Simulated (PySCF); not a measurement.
**Electric field gradients and quadrupole coupling constants**

Compound: C4H9Cl2NSi2.
Structure used (GFN2-xTB), in Å, numbered top down from 1:
```xyz
18
C4H9Cl2NSi2 angstrom
C     -2.9532   -0.3056    0.8402
C     -1.7789   -0.7948   -0.0027
Si    -0.1130   -0.0061    0.4947
C     -0.3644    1.8435    0.3087
N     -0.4993    2.9725    0.1644
Si     1.6023   -0.6532   -0.9391
C      3.0789    0.5438   -0.6176
Cl     4.4737    0.0647   -1.6051
Cl     3.5098    0.4596    1.1081
H     -2.8021   -0.5474    1.8897
H     -3.0626    0.7730    0.7535
H     -3.8822   -0.7700    0.5142
H     -1.7040   -1.8810    0.0837
H     -1.9861   -0.5854   -1.0545
H      0.1006   -0.1699    1.9414
H      1.3455   -0.5418   -2.3802
H      2.1403   -1.9886   -0.6756
H      2.8859    1.5931   -0.8356
```

Field gradients from the PBE0/pcSseg-1 density (PySCF, non-relativistic), principal values in atomic units, ordered |Vxx| ≤ |Vyy| ≤ |Vzz|:

```json
{"atom": "N5", "Vxx": "0.5623", "Vyy": "0.5866", "Vzz": "-1.1489"}
{"atom": "Cl8", "Vxx": "-1.9488", "Vyy": "-2.1758", "Vzz": "4.1246"}
{"atom": "Cl9", "Vxx": "-1.8842", "Vyy": "-2.1636", "Vzz": "4.0477"}
```

Task: Find the asymmetry η = (Vxx − Vyy)/Vzz and the couplings χ = eQV/h (234.96 MHz × Q in barn × V in au), with Q(14N) = 0.02044 b, Q(35Cl) = −0.0817 b.

Result: 
| atom | environment | nucleus | η | χzz (MHz) | χxx (MHz) | χyy (MHz) |
| --- | --- | --- | --- | --- | --- | --- |
| N5 | cyano nitrogen | 14N | 0.02 | -5.52 | 2.70 | 2.82 |
| Cl8 | alkyl chlorine | 35Cl | 0.06 | -79.18 | 37.41 | 41.77 |
| Cl9 | alkyl chlorine | 35Cl | 0.07 | -77.70 | 36.17 | 41.53 |

The gradient is axial or nearly so (η below 0.05) at N5. The tensor is traceless: Vxx + Vyy + Vzz = 0.

Task: What is Vzz at Cl9 in SI units (1 au = 9.71736 × 10²¹ V/m²)?

Result: 4.0477 au = 39.333 × 10²¹ V/m².

Task: What couplings would deuterons (Q(2H) = 0.00286 b) have in place of the hydrogens, at this geometry?

Result: 
| atom | bonded to | bond length (Å) | Vzz (au) | η | χzz (kHz) |
| --- | --- | --- | --- | --- | --- |
| H10 | C1 | 1.088 | 0.3135 | 0.03 | 211 |
| H11 | C1 | 1.088 | 0.3101 | 0.03 | 208 |
| H12 | C1 | 1.089 | 0.3131 | 0.02 | 210 |
| H13 | C2 | 1.092 | 0.3089 | 0.02 | 208 |
| H14 | C2 | 1.092 | 0.3075 | 0.03 | 207 |
| H15 | Si3 | 1.472 | 0.1558 | 0.02 | 105 |
| H16 | Si6 | 1.468 | 0.1585 | 0.03 | 106 |
| H17 | Si6 | 1.464 | 0.1621 | 0.03 | 109 |
| H18 | C7 | 1.089 | 0.2970 | 0.05 | 200 |

Geometry: GFN2-xTB, one conformer, isolated molecule. GFN2-xTB bond lengths can be off by several hundredths of an ångström, more for odd bonds, and the gradients follow them. With so small a basis the couplings can be 20 % off.

Run time: the PBE0/pcSseg-1 NMR shielding run behind this (18 atoms in its input) took 27 s on one thread of AMD EPYC 9R45, with a peak memory of 1.1 GiB. The host was shared with other jobs.
